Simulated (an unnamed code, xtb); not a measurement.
One start relaxed at several levels (xtb for GFN2-xTB, else the unnamed code in def2-TZVP; correlated levels with the program's default frozen cores; the unnamed code runs restricted): GeO(OH)2, start shape: trigonal planar.

```xyz
6

Ge     0.0693     0.4883    -0.0700
O     -0.0174     1.6967    -1.1792
O     -1.3834     0.0893     0.9601
H     -1.9813    -0.5762     0.5854
O      1.6183    -0.4553     0.1322
H      1.6945    -1.2431    -0.4285
```
Charge 0, spin multiplicity 1.

MP2 started from a stationary point reached with PBE0/def2-TZVP. Bonds are judged by distance (1.2 times the sum of covalent radii, 1.32 for bridging hydrogen, 1.5 where pieces are held stiffly; atoms across a flat four-ring of two O, N, S or halogen bridges, and doubly bridged s-block atoms, are not joined).

```
level     first stationary point  lowering from it (kcal/mol)                                        final structure  point group  Ge–O bonds (Å)  O–H bonds (Å)  lowest mode (cm⁻¹)  rough cost (core-s, shared machine)
--------  ----------------------  ---------------------------  -----------------------------------------------------  -----------  --------------  -------------  ------------------  -----------------------------------
GFN2-xTB                 minimum                          0.0                            same bonds, trigonal planar          C2v  1.582 to 1.702          0.959                 193                                    -
PBE                      minimum                          0.0  same bonds, planar with angles of 101°, 130° and 130°          C2v  1.654 to 1.771          0.976                 209                                  200
PBE0                     minimum                          0.0  same bonds, planar with angles of 102°, 129° and 129°          C2v  1.631 to 1.742          0.963                 225                                  300
MP2                      minimum                          0.0                                                      …          C2v               …              …                   …       500 (from a pre-relaxed start)
```

Q: Estimate the withheld MP2 entries.

A: 
- MP2, final structure: same bonds, planar with angles of 101°, 129° and 129°
- MP2, Ge–O bonds (Å): 1.640 to 1.745
- MP2, O–H bonds (Å): 0.969
- MP2, lowest mode (cm⁻¹): 227

GFN2-xTB: Another start of this set ends 2.42 kcal/mol lower at this level (trigonal planar; that end against this one: another conformation or arrangement; Cs).
